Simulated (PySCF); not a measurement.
C₃H₁₀Al₂Cl₂.
Atom-mapped SMILES: `[CH3:1][CH:2]([CH3:3])[AlH-:4]1[Cl+:5][AlH2-:6][Cl+:7]1` (hydrogens: H8, H9, H10 on C1; H11 on C2; H12, H13, H14 on C3; H15 on Al4; H16, H17 on Al6)

Theory: core-valence-separated Tamm–Dancoff BHandHLYP/aug-pcX-1 (pcseg-1 on H, def2-SVPD on Al, def2-SVPD on Cl) in PySCF, non-relativistic, gas phase, PBE0-D3(BJ)/def2-SVP geometry.

Computed carbon K-edge spectrum, Gaussian lines of 0.3 eV full width, highest printed point 100; it ends one width below the last computed root. BHandHLYP without relativity tends to put these K edges a few eV too low, so spacings mean more than positions.

photon energy (eV), absorption and a bar:
```
    284.6          0 
    284.7          2 #
    284.8          9 ###
    284.9         20 ######
    285.0         27 ########
    285.1         27 ########
    285.2         24 #######
    285.3         21 ######
    285.4         20 ######
    285.5         28 ########
    285.6         55 ################
    285.7         83 #########################
    285.8         78 #######################
    285.9         56 #################
    286.0         58 #################
    286.1         84 #########################
    286.2        100 ##############################
    286.3         98 ##############################
    286.4         86 ##########################
```

Question: Assign the maxima to core holes.

Answer: 3 maxima:
- 285.0 eV: C2 (sp3 CH carbon), 284.97 eV, f = 0.013, 63 % of the height at the exact maximum; C2 (sp3 CH carbon), 285.14 eV, f = 0.005, 23 % of the height at the exact maximum; C1 (methyl carbon), 285.20 eV, f = 0.005, 12 % of the height at the exact maximum
- 285.7 eV: C2 (sp3 CH carbon), 285.73 eV, f = 0.028, 52 % of the height at the exact maximum; C1 (methyl carbon), 285.78 eV, f = 0.017, 30 % of the height at the exact maximum; C3 (methyl carbon), 285.66 eV, f = 0.009, 15 % of the height at the exact maximum
- 286.2 eV: C1/C3 (methyl carbon), 286.33 eV, f = 0.034, sum of 2, 41 % of the height at the exact maximum; C3 (methyl carbon), 286.17 eV, f = 0.019, 27 % of the height at the exact maximum; C1 (methyl carbon), 286.11 eV, f = 0.027, 27 % of the height at the exact maximum

Further lines of some strength in the range: C3, 285.38 eV, f = 0.008; C2, 285.91 eV, f = 0.003.

Roots within 0.03 eV on the same or equivalent atoms count as one line; shares under 12 % aren't listed.

Vibrational structure and lifetime widths aren't in the curve. The ionisation threshold wasn't computed; near and above it a finite basis only mimics Rydberg series and continuum.

Rough CPU time on one thread of a shared machine: about 40 s.

Conformer computed: `[CH3:1][CH:2]([CH3:3])[AlH-:4]1[Cl+:5][AlH2-:6][Cl+:7]1`: C1–C2–Al4–Cl5 -175°.

One conformer stands for the species.

Cost: the PySCF run behind this (17 atoms in its input) took 39 s of wall time on one thread (processor not recorded).
